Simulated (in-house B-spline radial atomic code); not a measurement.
# Ionising Fm IX (Fm8+) with different functionals

Computed with a B-spline radial code for spherical atoms: four-component Dirac-Coulomb Hamiltonian, Fermi nucleus of rms radius 5.88517 fm, spin-restricted, spherical fractional occupations for the functionals. The ionisation energy is the difference of two self-consistent energies, [Rn] 5f6 → [Rn] 5f5, without Breit or QED terms; ε is the level of the shell that loses the electron (mean over j). The electron is taken from both j subshells in proportion to 2j + 1, so the result is a j average, not the step between ground levels.

Hybrids are left out here: with spherical fractional occupations of an open shell their exact exchange keeps a self-interaction that integer-occupation calculations don't have.

```
           method  rung  ΔSCF (eV)  -ε(5f) (eV)
         LDA VWN5   LDA     140.13       129.29
 relativistic LDA   LDA     140.40       129.55
         LDA PW92   LDA          ?            ?
LDA exchange-only   LDA     138.04       127.22
              PBE   GGA     139.87       129.03
           PBEsol   GGA     139.91       129.07
             BLYP   GGA     139.52       128.69
             RPBE   GGA     139.84       128.99
             PW91   GGA     139.95       129.11
             BP86   GGA          ?            ?
             AM05   GGA     139.97       129.12
             OLYP   GGA     140.67       129.79
```

(1) What does BP86 give?

(2) What does LDA PW92 give?

(3) How do they compare with the NIST value?

Answers

(1) ΔSCF 139.95 eV, and -ε(5f) = 129.11 eV.

(2) ΔSCF 140.12 eV, and -ε(5f) = 129.28 eV.

(3) NIST lists 136 eV ± 2.2 (tabulated theory, ground level to ground level). Errors run from +2.04 to +4.67 eV. The correlated functionals all miss on the same side by more than they spread, so the cause is common to them (Breit-QED terms, spin polarisation, the choice among j levels, multiplet and fine-structure energies, or a listed next ion that isn't the cheapest removal here) and closeness doesn't rank the functionals.

Time and hardware: 12 timed runs behind this took 2.4 to 2.7 s of wall time each (median 2.6 s), on one thread (processor not recorded).
